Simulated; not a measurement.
Series: H-ended zinc-blende III-V and SiC nanodots of 26 atoms. All species are isolated molecules in the gas phase. Each species was relaxed from one start; no search for lower structures was made at this level. In the def2 sets, heavy atoms carry core potentials.

The LUMO from two functionals at the same geometries (PBE-D3(BJ)/def2-SVP), both: PBE-D3(BJ)/def2-SVP and PBE0-D3(BJ)/def2-SVP.

| species | PBE0-D3(BJ)/def2-SVP (eV) |
|---|---|
| GaP | -1.36 |
| InP | -1.80 |
| GaN (Ga13N13H30 nanodot) | -0.57 |
| SiC | -0.31 |

What does PBE-D3(BJ)/def2-SVP give for each?


- GaP: -2.05
- InP: -2.50
- GaN (Ga13N13H30 nanodot): -1.43
- SiC: -1.07
Over these rows, drawn at random from the members with no instability flagged (it was tested for open shells, ions and some series alone), PBE minus PBE0-D3(BJ): mean -0.75 eV, from -0.85 eV to -0.69 eV.
